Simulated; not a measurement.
Results of a calculation; reference values are marked as such.
Species: Bk3.25+. Configuration: [Rn] 5f6.75 6d1 (fractional occupations, a model configuration).

Code: a radial shooting solver on a logarithmic mesh with Libxc functionals. Model: scalar-relativistic Kohn-Sham, r2SCAN, spin-unpolarised, spherical densities, finite nucleus; meta-GGA in the generalised Kohn-Sham scheme; Fermi nuclear charge, rms radius 5.82 fm (estimated from 0.836 A^(1/3) + 0.57 fm).

Energy parts (eV):
part                       energy
total                  -872113.93
kinetic                1048931.81
electron-nucleus      -2225472.15
Hartree                 318538.09
exchange-correlation    -14111.68

Orbitals (lengths in bohr, moments of r in powers of bohr; r(max) is where P^2 peaks):
orbital  occ.  eigenvalue (eV)       <r^4>   <1/r>    r(max)
1s          2        -132241.1   1.472e-07   135.3  0.007358
2s          2        -25311.42  0.00001960   31.95   0.04442
2p          6        -20627.91  0.00001889   25.86   0.03857
3s          2        -6544.303   0.0006881   11.73    0.1261
3p          6        -5256.247   0.0008570   10.03    0.1302
3d         10        -4224.140   0.0006682   9.234    0.1069
4s          2        -1756.288     0.01350   5.128    0.2802
4p          6        -1335.126     0.01923   4.454    0.3018
4d         10        -940.1882     0.02385   4.019    0.3045
4f         14        -533.9574     0.02530   3.676    0.2624
5s          2        -429.8433      0.2294   2.344    0.5754
5p          6        -296.6342      0.3799   2.012    0.6407
5d         10        -162.8599      0.7323   1.693    0.7154
6s          2         -90.9030       5.079   1.019     1.202
6p          6         -57.5915       11.40  0.8167     1.430
5f       6.75         -39.9502       4.140   1.183    0.8775
6d          1         -27.1922       48.84  0.5693     1.908

The highest occupied level is 6d at -27.192 eV. The electron density at the nucleus is 1.054e+07 e/bohr^3 (large components only).

Cost: the calculation behind this needed 0.15 s (wall time) on one thread (processor not recorded).
